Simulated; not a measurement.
Consider the redistribution: `C=[N][AlH][NH2]` + `C[NH][Al]([NH2])[OH]` → `C=[N][Al]([NH2])[OH]` + `C[NH][AlH][NH2]`.

Gas-phase electronic energies from the program, PBE0-D4/def2-TZVP geometries. CCSD(T)/CBS adds triple-zeta CCSD(T) − MP2 to the extrapolated MP2 energy (def2 sets, frozen cores). DFT in def2-TZVPP. B3LYP here is the variant with VWN-RPA as its local correlation; programs differ in this. One conformer a species, not always the lowest.

| level | ΔE (eV) |
| --- | --- |
| r2SCAN-D4 | 0.03 |
| PBE0-D4 | 0.03 |
| ωB97X-V | 0.03 |
| B2PLYP | 0.02 |
| r2SCAN | 0.03 |
| B3LYP | 0.03 |
| MP2/def2-QZVPP | 0.02 |
| HF/CBS(def2) | 0.02 |

Problem. What does CCSD(T)/CBS give? (Estimate.)

Solution. The calculation gave: +0.03 eV. The listed levels differ from it by 0.00, 0.00, 0.00, -0.01, 0.00, 0.00, -0.01, -0.01 eV.

Largest T1 diagnostic among the species: 0.013.

CCSD(T)/CBS has its own doubt, a few kJ/mol and more with outer-core shells, so smaller differences from it don't rank the levels.

Wall-clock times of runs on species here: PBE0-D4/def2-TZVP vibrational analysis (2 runs), 2 to 3.1 min each. They ran on 2 threads of Arm Neoverse V1. Shared hosts; development build.
